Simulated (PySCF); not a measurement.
Compound: cis-Ti(SMe2)2F4, C₄H₁₂F₄S₂Ti (singlet state).
Cartesian coordinates in Å at the PBE0-D3(BJ)/def2-SVP level; atoms count from 1:
```xyz
23
C4H12F4S2Ti angstrom
Ti    -0.7342    0.0228   -0.7212
S     -0.6550   -0.0321    1.9719
C     -1.7586   -1.4314    2.2422
C     -1.7535    1.3565    2.3046
H     -2.6663   -1.3062    1.6354
H     -2.0029   -1.5318    3.3085
H     -1.2161   -2.3180    1.8905
H     -2.6602    1.2644    1.6904
H     -2.0025    1.4064    3.3730
H     -1.2072    2.2576    1.9991
F     -0.5285    0.0469   -2.4675
S      1.9620   -0.0042   -0.6632
C      2.2762    1.4154   -1.7275
C      2.2428   -1.3729   -1.8010
H      1.6605    1.3400   -2.6345
H      3.3440    1.4836   -1.9769
H      1.9634    2.2985   -1.1563
H      1.6299   -1.2342   -2.7027
H      3.3088   -1.4548   -2.0538
H      1.9048   -2.2765   -1.2783
F     -2.4789    0.0322   -0.4993
F     -0.3743    1.7347   -0.3470
F     -0.3971   -1.7073   -0.4080
```

Theory: TDDFT CAM-B3LYP/def2-SVPD, vertical, gas phase, core orbitals frozen in the response (PySCF).

Broadening: Gaussians 0.4 eV wide at half height, area fixed by f = 4.319×10⁻⁹ ∫ε dν̃. The width is an assumption, not a result. The curve ends short of the highest state used, and states not computed would add to its high-energy end.

(E (eV), ε (L mol⁻¹ cm⁻¹)): (3.54, 3), (3.63, 15), (3.72, 65), (3.81, 205), (3.90, 491), (3.99, 890), (4.08, 1219), (4.17, 1272), (4.27, 989), (4.36, 642), (4.45, 396), (4.54, 271), (4.63, 210), (4.72, 183), (4.81, 187), (4.90, 201), (5.00, 186), (5.09, 136), (5.18, 76), (5.27, 32), (5.36, 13), (5.45, 21), (5.54, 106), (5.64, 538), (5.73, 1749), (5.82, 4366), (5.91, 8449), (6.00, 12875), (6.09, 15820), (6.18, 16226)

Question: Where are the band maxima, and which computed states make them?

Answer: 300 nm (4.14 eV), ε about 1300, made up of S1 (99%); 252 nm (4.92 eV), ε about 200, made up of S6 (93%); 202 nm (6.15 eV), ε about 16000, made up of S7 (52%), S8 (31%) and S9 (15%) (ε in L mol⁻¹ cm⁻¹; maxima over ε = 5, shares over 10%). The states used: S1 4.14 eV (f 0.019); S2 4.28 eV (f 0.0000); S3 4.54 eV (f 0.0027); S4 4.60 eV (f 0.0000); S5 4.80 eV (f 0.0000); S6 4.95 eV (f 0.0028); S7 6.05 eV (f 0.148); S8 6.20 eV (f 0.080); S9 6.34 eV (f 0.069); S10 6.43 eV (f 0.0000); S11 6.46 eV (f 0.0085); S12 6.62 eV (f 0.0016); S13 6.65 eV (f 0.130); S14 6.71 eV (f 0.0005); S15 6.78 eV (f 0.0000).

Question: Coming from long wavelengths, where does ε first pass 100 L mol⁻¹ cm⁻¹?

Answer: At about 330 nm (3.75 eV), 0.38 eV below S1.

Question: What would ε be at 6.15 eV, the highest of these maxima, with half the width (0.2 eV)?

Answer: About 20500 L mol⁻¹ cm⁻¹ against 16400, a factor of about 1.3; a lone state at its own centre would give exactly 2.

Question: On this curve, what absorbance would a 10⁻⁵ mol/L sample give at 222 nm over a 1 cm path?

Answer: 222 nm is 5.585 eV, where ε is about 230 L mol⁻¹ cm⁻¹, so A = ε c l ≈ 0.0023 (Beer–Lambert, with the gas-phase spectrum and the assumed width).

Run time: the TDDFT CAM-B3LYP/def2-SVPD run behind this (23 atoms in its input) took 2.1 min (wall time) on 2 threads of Intel Xeon 6975P-C, with a peak memory of 3.1 GiB. The host was shared with other jobs.
